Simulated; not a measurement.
The numbers below are computed, except where a source is named.
All-electron atom: Yb60+ in [He] 2s1 2p6 3d1 (not the ground configuration). Code: a radial shooting solver on a logarithmic mesh with Libxc functionals. Model: Dirac Kohn-Sham, XLYP, spin-unpolarised, spherical densities, finite nucleus; open shells fill j = l - 1/2 first; Fermi nuclear charge, rms radius 5.3108 fm.

Normalised radial functions P(r) = r R(r) (large component), r in bohr:

r	3d5/2
0.0007179	0.0000
0.0009887	0.0000
0.001351	0.0001
0.00186	0.0001
0.002541	0.0004
0.0035	0.0009
0.004819	0.0022
0.006584	0.0053
0.009067	0.0130
0.01249	0.0309
0.01706	0.0702
0.02349	0.1566
0.03209	0.3256
0.0442	0.6437
0.06086	1.1572
0.08315	1.8108
0.1145	2.4114
0.1577	2.5278
0.2154	1.9287
0.2967	0.9354
0.4053	0.2553
0.5582	0.0297

3d5/2 (empty): eigenvalue -5670.7 eV, 0 radial nodes, <r> = 0.167 bohr, 90 % of the charge inside 0.253 bohr.

The calculation behind this took 0.04 s (wall time) on one thread (processor not recorded).
